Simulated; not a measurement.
**Nudged elastic band run: CH₅ClGeSSi**

Input:

```yaml
crystal:
  periodic: [false, false, false]
  atoms:
    - { symbol: C, position_ang: [-1.324235, -1.00279, 0.403278] }
    - { symbol: Si, position_ang: [0.408778, -0.346716, 0.696907] }
    - { symbol: S, position_ang: [1.897551, -0.718786, -0.840106] }
    - { symbol: Ge, position_ang: [1.116761, 1.438519, -0.598176] }
    - { symbol: Cl, position_ang: [-0.144083, 2.029776, -2.290469] }
    - { symbol: H, position_ang: [-1.34077, -2.107922, 0.504142] }
    - { symbol: H, position_ang: [-2.032223, -0.570871, 1.140051] }
    - { symbol: H, position_ang: [-1.654784, -0.733839, -0.619164] }
    - { symbol: H, position_ang: [0.877591, -0.493572, 2.117478] }
    - { symbol: H, position_ang: [2.278513, 2.455201, -0.51104] }
basis:
  gaussian: { orbitals: def2-SVP }
hamiltonian:
  xc: pbe
  dispersion: d4
neb:
  order_check: false
  images: 9
  f_tol: 0.03
  max_iterations: 60
  final_atoms:
    - { symbol: C, position_ang: [-1.17251659, -0.94535302, 0.29848709] }
    - { symbol: Si, position_ang: [0.19906735, 0.28957242, 0.67891401] }
    - { symbol: S, position_ang: [1.8753008, -0.06467444, -0.84374666] }
    - { symbol: Ge, position_ang: [0.66870132, 2.31240701, -0.6422151] }
    - { symbol: Cl, position_ang: [-0.85333879, 1.684927, -2.19900041] }
    - { symbol: H, position_ang: [-0.80962301, -1.99172132, 0.33401231] }
    - { symbol: H, position_ang: [-1.98579565, -0.82594084, 1.04425882] }
    - { symbol: H, position_ang: [-1.58462952, -0.72366475, -0.70614254] }
    - { symbol: H, position_ang: [0.86749593, -0.00772816, 2.001376] }
    - { symbol: H, position_ang: [2.87843717, 0.2211761, 0.03695747] }
  initial_path:
    images:
      - { positions_ang: [[-1.324235, -1.00279, 0.403278], [0.408778, -0.346716, 0.696907], [1.897551, -0.718786, -0.840106], [1.116761, 1.438519, -0.598176], [-0.144083, 2.029776, -2.290469], [-1.34077, -2.107922, 0.504142], [-2.032223, -0.570871, 1.140051], [-1.654784, -0.733839, -0.619164], [0.877591, -0.493572, 2.117478], [2.278513, 2.455201, -0.51104]] }
      - { positions_ang: [[-1.29541111, -1.00783843, 0.38257119], [0.40138379, -0.31496518, 0.71430398], [1.8812746, -0.6312791, -0.82697761], [1.07556909, 1.49554275, -0.56333112], [-0.23562794, 2.04620965, -2.23279967], [-1.31147578, -2.09777149, 0.50768513], [-2.03433636, -0.55974905, 1.08265302], [-1.59600692, -0.75331088, -0.65626853], [0.87886873, -0.43911438, 2.13525944], [2.31886089, 2.2112761, -0.54019482]] }
      - { positions_ang: [[-1.26658722, -1.01288686, 0.36186438], [0.39398958, -0.28321437, 0.73170095], [1.86499821, -0.54377219, -0.81384922], [1.03437718, 1.5525665, -0.52848624], [-0.32717288, 2.06264331, -2.17513033], [-1.28218155, -2.08762098, 0.51122826], [-2.03644971, -0.5486271, 1.02525504], [-1.53722984, -0.77278275, -0.69337307], [0.88014646, -0.38465676, 2.15304088], [2.35920878, 1.96735121, -0.56934964]] }
      - { positions_ang: [[-1.23776334, -1.01793528, 0.34115756], [0.38659538, -0.25146355, 0.74909793], [1.84872181, -0.45626529, -0.80072084], [0.99318527, 1.60959025, -0.49364136], [-0.41871782, 2.07907696, -2.117461], [-1.25288733, -2.07747047, 0.51477138], [-2.03856307, -0.53750516, 0.96785706], [-1.47845276, -0.79225463, -0.7304776], [0.8814242, -0.33019914, 2.17082232], [2.39955667, 1.72342631, -0.59850446]] }
      - { positions_ang: [[-1.20893945, -1.02298371, 0.32045075], [0.37920117, -0.21971273, 0.76649491], [1.83244542, -0.36875839, -0.78759245], [0.95199335, 1.66661399, -0.45879648], [-0.51026276, 2.09551061, -2.05979166], [-1.2235931, -2.06731997, 0.51831451], [-2.04067643, -0.52638321, 0.91045907], [-1.41967568, -0.8117265, -0.76758214], [0.88270193, -0.27574152, 2.18860376], [2.43990456, 1.47950142, -0.62765928]] }
      - { positions_ang: [[-1.18011556, -1.02803214, 0.29974394], [0.37180696, -0.18796191, 0.78389189], [1.81616902, -0.28125149, -0.77446406], [0.91080144, 1.72363774, -0.4239516], [-0.6018077, 2.11194427, -2.00212233], [-1.19429888, -2.05716946, 0.52185764], [-2.04278978, -0.51526126, 0.85306109], [-1.3608986, -0.83119838, -0.80468667], [0.88397966, -0.22128389, 2.2063852], [2.48025245, 1.23557652, -0.65681409]] }
      - { positions_ang: [[-1.17859577, -1.01149632, 0.29949257], [0.33725904, -0.09245505, 0.76289631], [1.82799538, -0.23793608, -0.78832058], [0.86238142, 1.8413916, -0.4676043], [-0.65211392, 2.02654081, -2.04149795], [-1.11736371, -2.04407983, 0.48428858], [-2.03139096, -0.57739718, 0.89130064], [-1.40564478, -0.80969165, -0.78497784], [0.88068291, -0.17857275, 2.16538336], [2.55988939, 1.03269644, -0.51805978]] }
      - { positions_ang: [[-1.17707597, -0.99496049, 0.2992412], [0.30271111, 0.00305182, 0.74190074], [1.83982173, -0.19462067, -0.8021771], [0.8139614, 1.95914545, -0.511257], [-0.70242014, 1.94113736, -2.08087356], [-1.04042853, -2.0309902, 0.44671951], [-2.01999213, -0.6395331, 0.92954018], [-1.45039097, -0.78818493, -0.76526902], [0.87738617, -0.1358616, 2.12438152], [2.63952634, 0.82981635, -0.37930547]] }
      - { positions_ang: [[-1.17555618, -0.97842467, 0.29898983], [0.26816319, 0.09855869, 0.72090516], [1.85164809, -0.15130526, -0.81603362], [0.76554137, 2.0768993, -0.5549097], [-0.75272636, 1.85573391, -2.12024918], [-0.96349336, -2.01790058, 0.40915045], [-2.0085933, -0.70166901, 0.96777973], [-1.49513715, -0.7666782, -0.74556019], [0.87408942, -0.09315045, 2.08337968], [2.71916328, 0.62693627, -0.24055116]] }
      - { positions_ang: [[-1.17403639, -0.96188884, 0.29873846], [0.23361527, 0.19406556, 0.69990959], [1.86347444, -0.10798985, -0.82989014], [0.71712135, 2.19465316, -0.5985624], [-0.80303257, 1.77033046, -2.1596248], [-0.88655819, -2.00481095, 0.37158138], [-1.99719448, -0.76380493, 1.00601927], [-1.53988334, -0.74517148, -0.72585136], [0.87079267, -0.0504393, 2.04237784], [2.79880023, 0.42405618, -0.10179684]] }
      - { positions_ang: [[-1.17251659, -0.94535302, 0.29848709], [0.19906735, 0.28957242, 0.67891401], [1.8753008, -0.06467444, -0.84374666], [0.66870132, 2.31240701, -0.6422151], [-0.85333879, 1.684927, -2.19900041], [-0.80962301, -1.99172132, 0.33401231], [-1.98579565, -0.82594084, 1.04425882], [-1.58462952, -0.72366475, -0.70614254], [0.86749593, -0.00772816, 2.001376], [2.87843717, 0.2211761, 0.03695747]] }
```

Run as:

```bash
$ dft run input.yaml --threads 2 --pin off --max-ram 3072MiB --backend cpu --events-out ev --progress --plain --runs-dir out
```

Output, in part (warnings, iteration lines, the closing report on the highest movable image, with atoms numbered from 0):

```
NEB end point (image 0): max|allowed force component| = 1.690e-2 eV/Å (the criterion of neb.relax_end_points is 1.000e-2)
NEB end point (image 10): max|allowed force component| = 7.761e-3 eV/Å (the criterion of neb.relax_end_points is 1.000e-2)
NEB iter   1: max|band force component| = 4.010e0 eV/Å  barrier→ = 1.7539 eV  barrier← = 1.6119 eV  Δτ_max = 0.1583 Å  (317 SCF iters)
NEB iter   2: max|band force component| = 1.522e0 eV/Å  barrier→ = 1.0548 eV  barrier← = 0.9128 eV  Δτ_max = 0.1749 Å  (274 SCF iters)
NEB iter   3: max|band force component| = 7.102e-1 eV/Å  barrier→ = 0.7903 eV  barrier← = 0.6483 eV  Δτ_max = 0.1463 Å  (271 SCF iters)
NEB iter   4: max|band force component| = 4.562e-1 eV/Å  barrier→ = 0.7194 eV  barrier← = 0.5774 eV  CI = image 5  Δτ_max = 0.1980 Å  (264 SCF iters)
NEB iter   5: max|band force component| = 5.380e-1 eV/Å  barrier→ = 0.7521 eV  barrier← = 0.6101 eV  CI = image 5  Δτ_max = 0.0672 Å  (271 SCF iters)
NEB iter   6: max|band force component| = 2.344e-1 eV/Å  barrier→ = 0.7345 eV  barrier← = 0.5925 eV  CI = image 5  Δτ_max = 0.0469 Å  (263 SCF iters)
NEB iter   7: max|band force component| = 5.724e-2 eV/Å  barrier→ = 0.7334 eV  barrier← = 0.5914 eV  CI = image 5  Δτ_max = 0.0154 Å  (268 SCF iters)
NEB iter   8: max|band force component| = 2.674e-2 eV/Å  barrier→ = 0.7329 eV  barrier← = 0.5909 eV  CI = image 5  Δτ_max = 0.0000 Å  (524 SCF iters)
Total energy: -88832.63657053 eV, -3264.5391810432 hartree
Atom 0 at    -1.206985    -0.948923     0.281909 Å, force     0.024987    -0.019404     0.006078 eV/Å
Atom 1 at     0.453094    -0.208605     0.763120 Å, force    -0.025200    -0.006980     0.000363 eV/Å
Atom 2 at     2.067251    -0.479196    -0.565564 Å, force     0.007455     0.010285     0.000990 eV/Å
Atom 3 at     0.875307     1.942251    -0.343893 Å, force     0.014435    -0.000592    -0.005800 eV/Å
Atom 4 at    -0.589689     1.931326    -2.023086 Å, force    -0.003432    -0.002080     0.006184 eV/Å
Atom 5 at    -1.185223    -2.053731     0.368509 Å, force    -0.006398     0.001074    -0.001784 eV/Å
Atom 6 at    -2.000352    -0.559333     0.951599 Å, force    -0.003864     0.005682    -0.003324 eV/Å
Atom 7 at    -1.443295    -0.667235    -0.762450 Å, force    -0.001320     0.011176     0.003761 eV/Å
Atom 8 at     0.784723    -0.310748     2.223839 Å, force    -0.001813     0.003632    -0.004152 eV/Å
Atom 9 at     2.328267     1.303194    -0.891081 Å, force    -0.004850    -0.002793    -0.002316 eV/Å
Dipole moment:    -0.145358    -0.056301     0.435009 e Å
```

It converged. A vibrational analysis at the climbing image gives one clearly imaginary mode, 703i cm⁻¹: a first-order saddle point. The orbitals stay closed-shell, which can raise the energy where a bond breaks towards radicals; this wasn't checked here.

Final band (atoms are numbered from 1 in the order of the input):

| image | path coordinate (Å) | energy (eV) | Ge4–H10 (Å) | S3–H10 (Å) |
| --- | --- | --- | --- | --- |
| 0 | 0.00 | 0.00 | 1.55 | 3.21 |
| 1 | 0.38 | 0.02 | 1.54 | 3.16 |
| 2 | 0.76 | 0.13 | 1.54 | 2.94 |
| 3 | 1.14 | 0.35 | 1.55 | 2.63 |
| 4 | 1.52 | 0.58 | 1.58 | 2.26 |
| 5 | 1.90 | 0.73 | 1.68 | 1.83 |
| 6 | 2.34 | 0.52 | 2.02 | 1.45 |
| 7 | 2.78 | 0.41 | 2.30 | 1.39 |
| 8 | 3.22 | 0.28 | 2.60 | 1.37 |
| 9 | 3.67 | 0.17 | 2.92 | 1.36 |
| 10 | 4.11 | 0.14 | 3.12 | 1.37 |

The run took 3.8 min on 2 threads of Arm Neoverse V1, on a shared host, peak memory 0.19 GiB.
